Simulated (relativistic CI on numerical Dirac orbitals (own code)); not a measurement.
**Energy levels of Pa⁶²⁺**

Computed by Dirac-Coulomb-Breit CI, orbitals from a KLI potential per configuration, model QED, unscaled Slater integrals (own radial code, finite nucleus).

Configurations in the expansion (outside the closed core [Ar]): 3d10.4s, 3d10.4p, 3d10.4d, 3d10.4f, 3d10.5s, 3d10.5p, 3d10.5d, 3d10.5f, 3d10.5g, 3d9.4p2, 3d9.4s2, 3d10.6s, 3d8.4s.4p2, 3d10.6p, 3d9.4p.4d, 3d10.6d, 3d10.6f, 3d9.4p.4f, 3d9.4s.4p, 3d8.4s.4d2, 3d9.4d2, 3d10.7s, 3d9.4d.4f, 3d8.4s.4f2, 3d9.4s.4d, 3d9.4f2, 3d10.8s, 3d9.4s.4f, 3d8.4s2.4p, 3d9.4s.5s, 3d8.4s2.4d, 3d9.4s.5p, 3d8.4s2.4f, 3d9.4s.5d, 3d8.4s.4p.4d, 3d9.4s.5f. Levels of other configurations are missing.

The lowest level is 3d10.4s 2S_1/2, with 100 % of that term; Hund's rules for 3d10.4s give 2S with J = 1/2, in agreement.

```tsv
No.	Configuration	Term	J	E (10³ cm⁻¹)	%	Next component (%)	Landé g	Lifetime (s)
1	3d10.4s	2S	1/2	0.0	100		1.990	
2	3d10.4p	2P°	1/2	1173.2	100		0.653	1.17e-11
3	3d10.4p	2P°	3/2	3630.0	100		1.325	3.69e-13
4	3d10.4d	2D	3/2	5312.5	100		0.790	2.62e-13
5	3d10.4d	2D	5/2	5818.8	100		1.192	1.38e-12
6	3d10.4f	2F°	5/2	7584.6	100		0.849	1.70e-12
7	3d10.4f	2F°	7/2	7734.5	100		1.136	2.72e-12
8	3d10.5s	2S	1/2	14289.4	100		1.995	2.92e-14
9	3d10.5p	2P°	1/2	14857.0	100		0.658	3.23e-14
10	3d10.5p	2P°	3/2	16025.8	100		1.328	6.72e-14
11	3d10.5d	2D	3/2	16837.5	100		0.794	5.33e-14
12	3d10.5d	2D	5/2	17085.8	100		1.195	4.21e-14
13	3d10.5f	2F°	5/2	17876.5	100		0.852	2.41e-14
14	3d10.5f	2F°	7/2	17960.4	100		1.138	2.39e-14
15	3d10.5g	2G	7/2	18390.2	100		0.884	1.35e-14
16	3d10.5g	2G	9/2	18427.2	100		1.107	1.37e-14
17	3d9.4s2	2D	5/2	21032.5	99		1.182	3.68e-11
18	3d10.6s	2S	1/2	21465.2	100		1.997	3.28e-14
19	3d10.6p	2P°	1/2	21782.3	100		0.661	3.51e-14
20	3d9.4s.4p	4P°	5/2	22041.0	29	29 4D°	1.261	1.21e-10
21	3d9.4s.4p	2F°	7/2	22125.8	41	36 4F°	1.227	2.82e-11
22	3d9.4s.4p	2F°	5/2	22131.3	39	25 2D°	1.128	1.82e-11
23	3d9.4s.4p	2P°	3/2	22142.6	37	31 2D°	1.128	1.16e-11
24	3d10.6p	2P°	3/2	22430.0	100		1.330	6.73e-14
25	3d9.4s2	2D	3/2	22474.5	99		0.780	1.12e-11
26	3d10.6d	2D	3/2	22882.5	100		0.796	5.22e-14
27	3d10.6d	2D	5/2	23023.0	100		1.197	4.32e-14
28	3d9.4p2	2D	5/2	23346.6	37	18 4D	1.184	4.87e-12
29	3d10.6f	2F°	5/2	23453.4	100		0.854	2.81e-14
30	3d9.4s.4p	4F°	3/2	23486.0	64	17 2D°	0.614	2.66e-13
31	3d10.6f	2F°	7/2	23503.3	100		1.140	2.83e-14
32	3d9.4s.4p	2F°	5/2	23569.8	39	35 4F°	1.002	1.44e-11
33	3d9.4s.4p	2P°	3/2	23590.2	29	25 2D°	1.099	4.78e-14
34	3d9.4s.4p	4D°	1/2	23601.3	54	40 2P°	0.418	4.21e-14
35	3d9.4s.4p	4F°	9/2	24496.2	100		1.320	7.03e-09
36	3d9.4s.4p	2D°	5/2	24541.6	42	31 4P°	1.311	1.33e-11
37	3d9.4s.4p	2D°	3/2	24544.3	35	34 2P°	1.226	7.39e-14
38	3d9.4s.4p	4D°	7/2	24550.9	58	31 2F°	1.305	3.79e-11
39	3d9.4s.4p	2P°	1/2	24555.6	81	11 4P°	0.797	3.16e-14
40	3d9.4s.4p	2F°	7/2	24705.9	74	14 4F°	1.176	2.58e-13
41	3d9.4s.4p	2P°	3/2	24717.1	68	19 2D°	1.205	4.50e-14
42	3d9.4s.4p	2D°	5/2	24738.8	66	19 2F°	1.153	2.54e-13
43	3d9.4p2	2D	3/2	24801.9	42	32 4F	0.779	5.40e-14
44	3d10.7s	2S	1/2	25583.4	100		1.998	4.80e-14
45	3d9.4p2	4D	7/2	25730.5	50	35 4F	1.302	3.54e-13
```

Energies count from the lowest computed level; ° marks odd parity; lifetimes are radiative, by E1, M1, E2, M2 decay to levels of this space only.

The mean weight of the leading LS term, summed over parents, in these 45 levels is 80 %, and that of the leading jj configuration (from the same eigenvectors) 100 %, so jj coupling describes them better and the LS labels are nominal.

At this charge energies of transitions that change n are usually good to better than 1 %, and those within a shell (Δn = 0) to a few per cent.

LS names give the leading component of a level, which can be under half, so a name can repeat, a term be missing and a line seem to break the LS rules.

Cost: the calculation behind this needed 4.6 s of wall time on one thread (processor not recorded).
